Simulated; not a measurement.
Computed with an electronic-structure code on PBE0-D4/def2-TZVP structures; ΔE is electronic, products minus reactants. CCSD(T)/CBS is the MP2 limit (def2-TZVPP, def2-QZVPP) plus CCSD(T) − MP2 in def2-TZVPP, frozen cores. Functionals use def2-TZVPP. For Br outer-core shells are correlated without core-valence functions, which leaves a few kJ/mol of doubt a bond. Scalar relativity is left out up to krypton. One conformer a species, not always the lowest.

Reaction (ligand exchange at a B–N bond): `CNB(C)Cl` + HBr → `CB(Cl)Br` + CH₃NH₂

`CNB(C)Cl`:

Z-matrix (Å, degrees):
```
C
N 1 1.444
H 1 1.088 2 109.4
H 1 1.094 2 111.3 3 119.6
H 1 1.094 2 111.3 3 -119.6
B 2 1.389 1 129.4 3 0.4
H 2 1.008 1 114.1 3 -179.7
Cl 6 1.788 2 118.9 1 -0.0
C 6 1.565 2 122.8 1 180.0
H 9 1.093 6 113.2 2 0.2
H 9 1.094 6 110.5 2 121.6
H 9 1.094 6 110.5 2 -121.2
```

HBr:

```xyz
2

Br   -0.688    0.027    0.174
H     0.688   -0.027   -0.174
```

`CB(Cl)Br`:

Z-matrix (Å, degrees):
```
C
B 1 1.551
H 1 1.090 2 113.2
H 1 1.095 2 110.0 3 122.4
H 1 1.095 2 109.6 3 -121.8
Cl 2 1.745 1 122.3 3 1.7
Br 2 1.918 1 120.0 3 -178.5
```

CH₃NH₂:

```xyz
7

C    -0.317    0.299   -0.364
N     0.490   -0.690    0.329
H    -0.505    1.229    0.194
H    -1.286   -0.137   -0.618
H     0.167    0.568   -1.305
H     0.053   -0.961    1.200
H     1.397   -0.308    0.565
```

CCSD(T)/CBS gives +0.63 eV.

(1) Another level gave +0.67 eV. Which?
A. BLYP-D4/def2-TZVPP
B. PBE-QIDH/def2-TZVPP
C. LDA (SPW92)/def2-TZVPP
D. revPBE/def2-TZVPP

Largest T1 diagnostic among the species: 0.011.

## Answers

(1) A. BLYP-D4 0.67, PBE-QIDH 0.62, LDA (SPW92) 0.77, revPBE 0.53 eV.

Leaving LDA and LC-ωPBE aside and taking each functional with its dispersion term where it has one, the values, not all of them listed here, spread over 0.12 eV, from revPBE-D4 to CAM-B3LYP-D4. LDA lies +0.17 eV from PBE without D4. From BLYP to BHLYP (50 % exact exchange), in def2-TZVPP and without D4, ΔE moves by +0.05 eV.

CCSD(T)/CBS has its own doubt, a few kJ/mol and more with outer-core shells, so smaller differences from it don't rank the levels.

Wall times of runs on species here (2 to 12 atoms): revPBE-D4/def2-TZVPP single point (4 runs), 0.59 to 3.1 s each on 2 to 4 threads; CAM-B3LYP-D4/def2-TZVPP single point (4 runs), 0.53 to 7 s each on 2 to 4 threads; CCSD(T)/def2-TZVPP single point (4 runs), 0.89 s to 2.5 min each on 2 to 4 threads, plus one NVIDIA H100 GPU for one of the runs; PBE0-D4/def2-TZVP vibrational analysis (4 runs), 3.5 s to 3.1 min each on 2 to 4 threads. They ran on AMD EPYC 7R13 or Arm Neoverse V2 (where recorded). Some hosts and some GPUs were shared with other jobs. The program was a development build.
